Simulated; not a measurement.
Values are calculated unless marked as measured or tabulated.
Question: Successive ionisation energies (eV) of one element, from differences of total energies of ions in their ground configurations, starting at charge 66: 5119.9, 5210.4, 5459.5, 5547.2, 8731.0, 8916.3, 9103.1, 9291.3, 9480.8, 9671.7, 10149.9, 10351.3, 10554.2, 10758.3, 11318.5, 11492.5, 11666.8, 11841.2, 13505.8, 13705.7, 14142.4, 14320.1. Code: a radial shooting solver on a logarithmic mesh with Libxc functionals. Model: Dirac Kohn-Sham, BLYP, spin-unpolarised, spherical densities, finite nucleus; open shells fill j = l - 1/2 first; Fermi nuclear charge, rms radius 5.84 fm (estimated from 0.836 A^(1/3) + 0.57 fm). Which element is it?

Answer: Californium (Z = 98). The first species listed is Cf66+ in [Ar] 3d10 4s2 4p2, the last Cf87+ in [Ne] 3s1.

Cost: 23 timed runs behind this took 0.03 to 0.08 s of wall time each (median 0.06 s), on one thread (processor not recorded).
